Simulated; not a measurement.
The numbers below are computed, except where a source is named.
All-electron atom: Pm5+ in [Kr] 4d10 4f3 5s1 5p6 (not the ground configuration). Level of theory: scalar-relativistic Kohn-Sham, r2SCAN, spin-polarised, spherical densities, finite nucleus; open shells are filled with parallel spins first (spin-orbit coupling, left out, can overturn this in heavy ions); meta-GGA in the generalised Kohn-Sham scheme; Fermi nuclear charge, rms radius 4.962 fm (a radial shooting solver on a logarithmic mesh with Libxc functionals).

X-ray form factor f0, the Fourier transform of the density (f0(0) = 56):

| sin(theta)/lambda (1/angstrom) | f0 (electrons) |
|---|---|
| 0.05 | 55.452 |
| 0.1 | 53.894 |
| 0.15 | 51.554 |
| 0.2 | 48.735 |
| 0.25 | 45.732 |
| 0.3 | 42.777 |
| 0.4 | 37.489 |
| 0.5 | 33.159 |
| 0.6 | 29.561 |
| 0.8 | 23.868 |
| 1 | 19.888 |
| 1.25 | 16.729 |
| 1.5 | 14.527 |
| 2 | 10.762 |

Run time: the calculation behind this needed 0.25 s (wall time) on one thread (processor not recorded).
